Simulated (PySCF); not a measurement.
C6H5F2NO.
Z-matrix (Å and degrees, GFN2-xTB geometry), rows numbered from 1:
```
N 
C   1  1.2589
C   2  1.4525  1  127.85
C   3  1.3760  2  130.51  1   179.98
C   4  1.4077  3  106.45  2  -179.98
C   5  1.3691  4  105.86  3    -0.01
C   6  1.4918  5  131.19  4   180.00
F   7  1.3571  6  111.20  5   -58.80
F   7  1.3571  6  111.22  5    58.70
O   6  1.3436  5  110.79  4     0.02
H   1  1.0198  2  114.54  3    -0.01
H   2  1.0858  1  117.50  3   179.99
H   4  1.0705  3  126.53  2    -0.03
H   5  1.0705  4  127.83  3  -179.97
H   7  1.1007  6  111.85  5   179.90
```

NICS = −σ at a ghost point: NICS(0) at the centroid of the ring atoms, NICS(1) 1 Å to either side along the normal of their mean plane, zz for the tensor component along that normal. Level: GIAO PBE0/pcSseg-1 (PySCF, non-relativistic, gas phase) on the GFN2-xTB geometry, one conformer.

Ring bond lengths (Å), with Mayer bond orders in brackets: C3–C4 1.376 (1.44), C4–C5 1.408 (1.30), C5–C6 1.369 (1.51), C6–O10 1.344 (1.06), O10–C3 1.354 (1.06).

Question: What do the NICS probes read (ppm)?

Answer: 
```tsv
ring	type	NICS(0)	NICS(1), two faces	NICS(1)zz, two faces	rms pucker (Å)	centre to ring atoms, mean (Å)
C3–C4–C5–C6–O10	5-membered ring with O; formal bonds all aromatic	-11.5	-10.4 / -10.4	-25.0 / -25.0	0.00	1.17
```

Question: What can be read from them?

Answer: 
- C3–C4–C5–C6–O10: mean NICS(1)zz -25.0 ppm, shielded. The ring is flat and has no four-coordinate atom; by the NICS criterion it is aromatic.

Question: And the bond-length index? HOMA takes Krygowski's 1993 parameters.

Answer: 
- C3–C4–C5–C6–O10: HOMA 0.51; the largest term is that of O10–C3, α(R − Ropt)² = 1.26.

Question: At the second NICS(1) probe listed for ring C3–C4–C5–C6–O10, 1 Å off the ring, what do the in-plane components average?

Answer: The isotropic value is a third of the trace: (3 × -10.4 − (-25.0))/2 = -3.1 ppm.

Question: How shielded are the nuclei of the rings and their hydrogens (means over atoms taken as equivalent)?

Answer: 
```tsv
atoms	environment	σ isotropic (ppm)
C3	substituted aromatic carbon	31.4
C4	aromatic CH carbon	65.1
C5	aromatic CH carbon	66.8
C6	substituted aromatic carbon	28.3
O10	furan-type oxygen	43.8
H13	aromatic hydrogen	24.83
H14	aromatic hydrogen	24.46
```

The PBE0/pcSseg-1 NMR shielding run behind this (15 atoms in its input) took 23 s of wall time on one thread of Arm Neoverse V2, with a peak memory of 0.85 GiB. The machine was shared with other jobs.
